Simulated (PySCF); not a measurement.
norbornadiene (C7H8), singlet, geometry from GFN2-xTB; CCSD/STO-3G run with PySCF.

Starting point, a job that works:

Here is a job for PySCF.
```python
from pyscf import gto, scf, cc

mol = gto.Mole()
mol.atom = '''
    C     1.266832   -0.425872    0.626806
    C     0.891689    0.826509    0.837193
    C    -0.277043    1.108290   -0.095877
    C    -1.407923    0.212918    0.389274
    C    -1.032779   -1.039463    0.178887
    C     0.352711   -0.994081   -0.449054
    C     0.181300    0.273644   -1.305654
    H     2.032575   -0.994893    1.118605
    H     1.273858    1.538010    1.544106
    H    -0.524558    2.153569   -0.257036
    H    -2.305504    0.582951    0.846919
    H    -1.546786   -1.949952    0.421417
    H     0.690567   -1.903005   -0.938498
    H    -0.581786    0.174733   -2.077529
    H     1.112913    0.626918   -1.747436
'''
mol.basis = 'sto-3g'
mol.charge = 0
mol.spin = 0
mol.verbose = 4
mol.build()

mf = scf.RHF(mol)
mf.kernel()

mycc = cc.CCSD(mf)
mycc.kernel()
print('E(CCSD) = %.10f' % mycc.e_tot)
```

It converges to -266.90964 Eh.

Edit:
```diff
 mol.charge = 0
-mol.spin = 0
+mol.spin = 1
 mol.build()
```

What happens when this is run?

spin was given the multiplicity 2S+1, but PySCF reads 2S. The program stops before any SCF cycle: `RuntimeError: Electron number 50 and spin 1 are not consistent`.

Edit:
```diff
 mol.spin = 0
+mol.unit = 'Bohr'
 mol.build()
```

What happens when this is run?

unit='Bohr' was typed over coordinates in ångström. The run ends without an error, but with the wrong result: -247.22568 Eh against -266.90964 Eh for the correct input (19.68 Eh). Signs: nuclear repulsion 549.75 Eh in place of 290.91 Eh.

Edit:
```diff
 mf = scf.RHF(mol)
+mf.max_cycle = 3
 mf.kernel()
```

What happens when this is run?

max_cycle is too small for the SCF. The run doesn't converge: `SCF not converged.`.

Edit:
```diff
 mycc = cc.CCSD(mf)
+mycc.max_cycle = 3
 mycc.kernel()
```

What does the program do after this edit?

mycc.max_cycle is too small. The run doesn't converge: `CCSD not converged`.
